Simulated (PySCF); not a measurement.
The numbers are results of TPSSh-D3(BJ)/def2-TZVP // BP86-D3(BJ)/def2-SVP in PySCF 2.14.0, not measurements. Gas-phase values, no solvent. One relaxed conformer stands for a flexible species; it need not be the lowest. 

Reference species: [Mo(F)4(CH3)2] (neutral, multiplicity 1).

```json
{
  "coordination_number": "6",
  "mean_distance_from_the_central_atom_to_its_bonded_neighbours": "1.963 Å",
  "HOMO": "-8.09 eV",
  "HOMO–LUMO gap": "3.34 eV"
}
```

Changed species: [Mo(F)5(CH3)] (1 of 6 F replaced by CH3; the reference has 2 of 6 F replaced by CH3).

Question: Give the shifts of the coordination number, mean distance from the central atom to its bonded neighbours, HOMO and HOMO–LUMO gap.

Answer: the coordination number is nearly the same; the mean distance from the central atom to its bonded neighbours falls by 0.058 Å, to 1.905 Å; the HOMO falls by 0.84 eV, to -8.93 eV; the HOMO–LUMO gap rises by 0.17 eV, to 3.51 eV.
